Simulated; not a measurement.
Values are calculated unless marked as measured or tabulated.
Sc XIII, 9 electrons, occupied as [He] 2s2 2p5 (the NIST ground configuration).

Code: a radial shooting solver on a logarithmic mesh with Libxc functionals. Model: scalar-relativistic Kohn-Sham, HCTH/407, spin-polarised, spherical densities, finite nucleus; open shells are filled with parallel spins first; Fermi nuclear charge, rms radius 3.5459 fm.

Energy parts (hartree):
part                       energy
total                  -692.16670
kinetic                 697.94219
electron-nucleus      -1517.49788
Hartree                 156.86966
exchange-correlation    -29.48066

Orbitals (lengths in bohr, moments of r in powers of bohr; <r^-3> diverges for s and p1/2; r(max) is where P^2 peaks):
orbital  occ.  eigenvalue (hartree)     <r^2>   r(max)  <1/r>  <r^-3>
1s up       1             -175.5460  0.007167  0.04784  20.77       -
1s down     1             -175.4233  0.007153  0.04782  20.78       -
2s up       1             -29.79976    0.1291   0.2782  4.461       -
2s down     1             -29.58495    0.1299   0.2787  4.443       -
2p up       3             -26.93205    0.1047   0.2256  4.369   244.3
2p down     2             -26.66495    0.1057   0.2265  4.352   242.3

The highest occupied level is 2p down at -725.59 eV. The density falls to 0.001 e/bohr^3 at r = 1.07 bohr. The electron density at the nucleus is 7245 e/bohr^3 (large components only). Spin moment in Bohr magnetons: 1. For comparison, the ionisation energy in NIST's Atomic Spectra Database is 758 eV (semi-empirical). In exact Kohn-Sham theory the highest level is minus the ionisation energy, but local and semilocal functionals leave it too shallow, through self-interaction and a potential that decays too fast; potentials with the right tail come closer. The spin density at the nucleus is -1.564 e/bohr^3 (1s -4.441, 2s 2.876). Summed over all electrons, <r^2> = 0.7988 bohr^2, which gives a Langevin (diamagnetic) susceptibility term of -0.633 x 10^-6 cm^3/mol.

Time and hardware: the calculation behind this needed 0.19 s on one thread (processor not recorded).
